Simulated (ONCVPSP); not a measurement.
## PBE ONCV dataset for Ga (Z = 31), scalar-relativistic all-electron reference.

ONCVPSP 4.0.1 input, shortened (lines: element, Z, core and valence counts, functional; n l f; lmax; l rc ep ncon nbas qcut; lloc lpopt rc5 dvloc0; l nproj debl; icmod fcfact rcfact), PBE, scalar-relativistic:

```
  Ga 31.00    6    2        4      upf
    1    0    2.00
    2    0    2.00
    2    1    6.00
    3    0    2.00
    3    1    6.00
    3    2   10.00
    4    0    2.00
    4    1    1.00
    1
    0    1.85    0.00    4    6    3.20
    1    1.85    0.00    4    8    5.30
    0    5    1.85    0.00
    0    0    3.30
    1    3    1.40
    3    5.50    1.25
```

All-electron outer shells of the reference configuration (PBE, scalar-relativistic, ld1.x):

| shell | level (eV) | outermost node (bohr) | outermost maximum (bohr) |
| --- | --- | --- | --- |
| 3p | -98.86 | 0.24 | 0.56 |
| 3d | -19.15 | – | 0.53 |
| 4s | -8.95 | 0.81 | 1.90 |
| 4p | -2.58 | 0.87 | 2.53 |

Task: Does the generator finish with these settings?

Result: Yes, a potential is produced and its reference levels are reproduced.

Task: Estimate the cutoffs (Ha) at which the residual kinetic energy of the hardest occupied pseudo-wave falls to 1 and 0.1 mHa per electron.

Result: 15 Ha and 20 Ha. The cutoffs count occupied waves only; projector 3 of the p channel, the hardest unoccupied one, needs 56 Ha at the loose tolerance.

Task: Does the potential have ghost states?

Result: Ghosts flagged at negative energy: p at -117.7 eV; no localised positive-energy state flagged. A true bound ghost makes a file unfit for plane-wave use.

Task: Which valence shell sets the plane-wave cutoff?

Result: 4s: 15 Ha for 1 mHa per electron, against 5 Ha for 4p.

Task: Tests: 4s2 4p0; 4s1 4p0; 4s2 4p0.5; 4s1 4p1. Which has the largest error in its energy relative to the reference configuration, and how large is it?

Result: 4s1 4p0, with -88 meV (all-electron minus pseudo) on +26.82 eV.

Run time: the ONCVPSP run behind this took 2.5 s on one thread (processor not recorded).
